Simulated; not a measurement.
Reactions of C$_{3}$H$_{10}$OSi, SMILES `COC[SiH2]C`.

Program: an electronic-structure code. Geometries: PBE0-D4/def2-TZVP. ΔE: electronic, gas phase. CCSD(T)/CBS adds triple-zeta CCSD(T) − MP2 to the extrapolated MP2 energy (def2 sets, frozen cores). This one scheme is used for every species. For Br, Ge outer-core shells are correlated without core-valence functions, which leaves a few kJ/mol of doubt a bond. Scalar relativity is left out up to krypton. Each species was taken in one conformer, which may not be the lowest.

**Question.** Order these by ΔE at CCSD(T)/CBS, lowest first. (Estimate.)
A. `COC[SiH2]C` + `C#CCOC=C` → `C#CC[SiH2]C` + `C=COCOC`
B. `COC[SiH2]C` + NH₃ → `COCN` + `C[SiH3]`
C. `COC[SiH2]C` + `[SiH3]S` → `COCS[SiH3]` + `C[SiH3]`
D. `COC[SiH2]C` + `COB(N)F` → `C[SiH2]OB(N)F` + `CCOC`
E. `COC[SiH2]C` + PH₃ → `COC[SiH2]P` + CH₄
F. `COC[SiH2]C` + `B[CH]([GeH3])Br` → `B[SiH2]COC` + `C[CH]([GeH3])Br`
G. `COC[SiH2]C` → `CCOC` + `[SiH2]`
H. `COC[SiH2]C` + `N[SiH3]` → `C[SiH2]N[SiH3]` + `COC`

**Answer.** D (-1.96 eV), H (-0.85 eV), A (-0.70 eV), E (-0.34 eV), C (+0.13 eV), B (+0.26 eV), F (+0.81 eV), G (+2.52 eV).

Largest T1 diagnostic: 0.014, for `[SiH2]`.

Wall-clock times of runs on species here: PBE0-D4/def2-TZVP vibrational analysis (13 runs), 0.9 s to 5.2 min each. They ran on 2 to 4 threads of various AMD EPYC, Arm Neoverse and Intel Xeon processors (where recorded). Some shared hosts; development build.
